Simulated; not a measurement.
Ionisation ladder of radium, from Ra XLV to Ra LXVI. Each ion is in the ground configuration listed by NIST, and IE = E(next ion) - E(this ion). All-electron calculation, Dirac Kohn-Sham, exchange-only PBE, spin-unpolarised, spherical densities, finite nucleus; open shells fill j = l - 1/2 first; Fermi nuclear charge, rms radius 5.7211 fm. Program: a radial shooting solver on a logarithmic mesh with Libxc functionals.

| species | configuration | E (hartree) | IE, Delta-SCF (eV) | -e(HOMO) (eV) | HOMO | IE, NIST (eV) | kind | error (eV) |
|---|---|---|---|---|---|---|---|---|
| Ra XLV | [Kr] 4d8 | -23787.9353 | 2340.5 | 2306.9 | 4d5/2 | 2338 | theory | +2.5 |
| Ra XLVI | [Kr] 4d7 | -23701.9220 | 2408.3 | 2374.3 | 4d5/2 | 2409 | theory | -0.7 |
| Ra XLVII | [Kr] 4d6 | -23613.4188 | 2476.6 | 2442.4 | 4d5/2 | 2477 | theory | -0.4 |
| Ra XLVIII | [Kr] 4d5 | -23522.4049 | 2545.5 | 2511.0 | 4d5/2 | 2544 | theory | +1.5 |
| Ra XLIX | [Kr] 4d4 | -23428.8600 | 2663.4 | 2627.9 | 4d3/2 | 2662 | theory | +1.4 |
| Ra L | [Kr] 4d3 | -23330.9808 | 2734.8 | 2699.0 | 4d3/2 | 2731 | theory | +3.8 |
| Ra LI | [Kr] 4d2 | -23230.4786 | 2806.7 | 2770.7 | 4d3/2 | 2806 | theory | +0.7 |
| Ra LII | [Kr] 4d1 | -23127.3337 | 2879.2 | 2842.9 | 4d3/2 | 2876 | theory | +3.2 |
| Ra LIII | [Kr] | -23021.5267 | 3159.4 | 3124.4 | 4p3/2 | 3155 | theory | +4.4 |
| Ra LIV | [Ar] 3d10 4s2 4p5 | -22905.4223 | 3229.4 | 3194.3 | 4p3/2 | 3224 | theory | +5.4 |
| Ra LV | [Ar] 3d10 4s2 4p4 | -22786.7448 | 3299.6 | 3264.5 | 4p3/2 | 3298 | theory | +1.6 |
| Ra LVI | [Ar] 3d10 4s2 4p3 | -22665.4861 | 3370.0 | 3334.8 | 4p3/2 | 3368 | theory | +2.0 |
| Ra LVII | [Ar] 3d10 4s2 4p2 | -22541.6397 | 3695.1 | 3657.0 | 4p1/2 | 3682 | theory | +13.1 |
| Ra LVIII | [Ar] 3d10 4s2 4p1 | -22405.8474 | 3771.5 | 3733.3 | 4p1/2 | 3762 | theory | +9.5 |
| Ra LIX | [Ar] 3d10 4s2 | -22267.2474 | 3978.8 | 3941.2 | 4s1/2 | 3959 | theory | +19.8 |
| Ra LX | [Ar] 3d10 4s1 | -22121.0296 | 4054.6 | 4016.5 | 4s1/2 | 4040 | semi-emp. | +14.6 |
| Ra LXI | [Ar] 3d10 | -21972.0274 | 6564.9 | 6484.6 | 3d5/2 | 6565 | theory | -0.1 |
| Ra LXII | [Ar] 3d9 | -21730.7704 | 6726.5 | 6645.5 | 3d5/2 | 6718 | theory | +8.5 |
| Ra LXIII | [Ar] 3d8 | -21483.5767 | 6889.5 | 6807.7 | 3d5/2 | 6881 | theory | +8.5 |
| Ra LXIV | [Ar] 3d7 | -21230.3937 | 7053.8 | 6971.4 | 3d5/2 | 7056 | theory | -2.2 |
| Ra LXV | [Ar] 3d6 | -20971.1696 | 7219.6 | 7136.5 | 3d5/2 | 7222 | theory | -2.4 |
| Ra LXVI | [Ar] 3d5 | -20705.8533 | 7386.8 | 7303.0 | 3d5/2 | 7380 | theory | +6.8 |

Reference values: NIST Atomic Spectra Database (exp. = measured, semi-emp. = semi-empirical, theory = theoretical value adopted there). The ionisation energy per charge of the ion left behind rises most, in proportion, at Ra LXI ([Ar] 3d10), from 67.576 to 107.62 eV. Spin polarisation and multiplet splitting are left out, so open shells lie too high by an amount that depends on their filling.

Beside tabulated values, note that spin-unpolarised runs miss the spin-polarisation part of the exchange energy of open shells.

Cost: 23 timed runs behind this needed 0.05 to 0.09 s of wall time each (median 0.07 s), on one thread (processor not recorded).
